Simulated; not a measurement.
Reactions of `C=C1CC1F`.

Calculated with an electronic-structure code (gas phase, PBE0-D4/def2-TZVP geometries, no zero-point term in ΔE). CCSD(T)/CBS is the MP2 limit (def2-TZVPP, def2-QZVPP) plus CCSD(T) − MP2 in def2-TZVPP, frozen cores. This one scheme is used for every species, atoms too. Open shells (•) are unrestricted, without spin–orbit coupling. Spin–orbit coupling would lower the free atoms: a little for C, F. One conformer a species, not always the lowest.

(1) Order these by ΔE at CCSD(T)/CBS, lowest first. (An estimate is asked.)
A. `C=C1CC1F` → 4 C• + F• + 5 H•
B. `C=C1CC1F` → `CC#CCF`
C. `C=C1CC1F` → `CCC#CF`
D. `C=C1CC1F` → `FCC1=CC1`
E. `C=C1CC1F` → `CC1(F)C=C1`
F. `C=C1CC1F` + H₂ → `C=C1CC1` + H–F
G. `C=C1CC1F` + SiH₄ → `C=C1CC1[SiH3]` + H–F

Largest T1 diagnostic: 0.011, for `CCC#CF`.

Results:

(1) F (-1.19 eV), G (-1.05 eV), B (-0.41 eV), E (+0.10 eV), C (+0.30 eV), D (+0.51 eV), A (+43.17 eV).

Wall times of runs on species here: PBE0-D4/def2-TZVP vibrational analysis (10 runs), 0.15 s to 4.7 min each. They ran on 2 to 4 threads of various Arm Neoverse and Intel Xeon processors (where recorded). Some shared hosts; development build.
